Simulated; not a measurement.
One change: `O[SiH2]/C=C\[SiH](O)F` becomes `O[SiH2]/C=C\[SiH2]O`.

PBE0-D4/def2-TZVP geometries, multiplicity 1. Each molecule was computed in one conformer, which needn't be the lowest.

| property | `O[SiH2]/C=C\[SiH](O)F` |
| --- | --- |
| size of the dipole moment (PBE/def2-TZVPP) / D | 1.87 |
| size of the dipole moment (ωB97M-V/def2-TZVPP) / D | 1.96 |
| HOMO energy (PBE/def2-TZVPP) / eV | -6.97 |
| LUMO energy (ωB97M-V/def2-TZVPP) / eV | 0.68 |
| HOMO–LUMO gap (ωB97M-V/def2-TZVPP) / eV | 11.18 |
| HOMO–LUMO gap (B3LYP/def2-TZVPP) / eV | 6.48 |

(1) What does the change do to each property? (Estimate.)

Answers

(1) The program gave:
```json
{"property": "size of the dipole moment (PBE/def2-TZVPP) / D", "`O[SiH2]/C=C\\[SiH2]O`": "2.78", "shift": "0.91"}
{"property": "size of the dipole moment (ωB97M-V/def2-TZVPP) / D", "`O[SiH2]/C=C\\[SiH2]O`": "2.92", "shift": "0.96"}
{"property": "HOMO energy (PBE/def2-TZVPP) / eV", "`O[SiH2]/C=C\\[SiH2]O`": "-6.67", "shift": "0.30"}
{"property": "LUMO energy (ωB97M-V/def2-TZVPP) / eV", "`O[SiH2]/C=C\\[SiH2]O`": "0.69", "shift": "0.01"}
{"property": "HOMO–LUMO gap (ωB97M-V/def2-TZVPP) / eV", "`O[SiH2]/C=C\\[SiH2]O`": "10.85", "shift": "-0.33"}
{"property": "HOMO–LUMO gap (B3LYP/def2-TZVPP) / eV", "`O[SiH2]/C=C\\[SiH2]O`": "6.28", "shift": "-0.20"}
```

With PBE0 the HOMO rises by 0.33 eV and the LUMO rises by 0.10 eV, so the gap narrows by about 0.23 eV. PBE moves the HOMO by 0.30 eV and ωB97M-V by 0.35 eV. Dipoles are sizes alone; their direction can turn.

B3LYP here is the variant with VWN-RPA as its local correlation; programs differ in this.

Positive LUMOs are unbound, so they and the gaps depend on the basis.

Wall-clock times of runs on species here (14 atoms): wB97M-V/def2-TZVPP single point (2 runs), 9.5 to 24 s each; PBE0-D4/def2-TZVPP single point (2 runs), 5 to 51 s each; PBE0-D4/def2-TZVP relaxation (2 runs), 40 to 77 s each. They ran on one NVIDIA H100 GPU, with 2 threads of AMD EPYC 7R13. The hosts and some GPUs were shared with other jobs. The program was a development build.
